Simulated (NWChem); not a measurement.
|  | SMILES | formula | geometry optimised at |
|---|---|---|---|
| A | S[Se]O | H2SeSO | PBE0/def2-SVP |
| B | [OH][Be][Br] | BeHOBr | PBE0-D3(BJ)/def2-TZVP |
| C | [GeH3][Be][NH2] | BeGeNH5 | B3LYP/6-31G* (spherical d) |
| D | [GeH3][Te]Cl | GeH3TeCl | PBE-D3(BJ)/def2-SVP |

Problem. Rank by dipole moment, lowest first, as NWChem gives it at B3LYP/def2-TZVP; def2 core potentials past Kr. Flexible species stand in one conformer each, which need not be the lowest.

Solution. A (0.63 D), B (1.97 D), D (2.35 D), C (2.60 D)
